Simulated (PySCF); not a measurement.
A geometry optimisation was started from the structure below. SiCH2, start arrangement: two intended bridges, planar ring.

```xyz
4

Si     0.0000     0.0000    -1.0650
C      0.0000     0.0000     1.0650
H      1.1035     0.0000     0.0000
H     -1.1035     0.0000     0.0000
```
Charge 0, spin multiplicity 1.

**Question.** Where does a relaxation with PBE0-D3(BJ)/def2-SVP, restricted, density fitting (PySCF) take it?

**Answer.** After 43 energy evaluations the energy has fallen by 473.9 kJ/mol and the atoms rearrange to a network that is planar, 3 bonds (1 C with 3 neighbours, 1 Si with 1 neighbour), SMILES C=[Si]. Against the start: No longer counted as bonds: Si1–H3 (1.53 → 2.49 Å), Si1–H4 (1.53 → 2.49 Å). Newly counted as bonds: C2–H3 (1.53 → 1.10 Å), C2–H4 (1.53 → 1.10 Å). The end point (C2v): minimum.

Final geometry:
Distances (Å): Si1–C2 1.712, C2–H3 1.100, C2–H4 1.100; angles (°): Si1–C2–H3 123.5, Si1–C2–H4 123.5, H3–C2–H4 113.0.

Bonds are judged by distance (1.2 times the sum of covalent radii, 1.32 for bridging hydrogen, 1.5 where pieces are held stiffly; atoms across a flat four-ring of two O, N, S or halogen bridges, and doubly bridged s-block atoms, are not joined).
